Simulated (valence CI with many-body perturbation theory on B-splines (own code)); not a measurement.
Which ion has this spectrum?

A relativistic CI+MBPT calculation for an atom or ion with 81 electrons gives these levels (cm⁻¹):

```csv
J,Parity,E,g
7/2,even,0.0,0.70
9/2,odd,4191,0.80
9/2,even,8491,0.98
3/2,even,14462,0.50
5/2,odd,19907,0.85
5/2,even,20949,1.05
3/2,odd,27502,0.78
5/2,odd,44971,0.79
11/2,odd,45994,0.98
11/2,even,49448,1.12
9/2,even,52642,1.06
7/2,even,54557,1.18
1/2,even,56148,2.33
9/2,odd,59674,1.00
```

The energies are calculated, and their last digits are not significant.

(1) Which is it?
A. Mt28+
B. Hs27+
C. Rf23+
D. Bh26+

Results:

(1) D. Bh26+, ground level (5f5/2^2 6s) J=7/2.

Cost: the calculation behind this took 3.4 min on one thread of Intel Xeon Platinum 8375C (Ice Lake). The host was shared, so the time is rough.
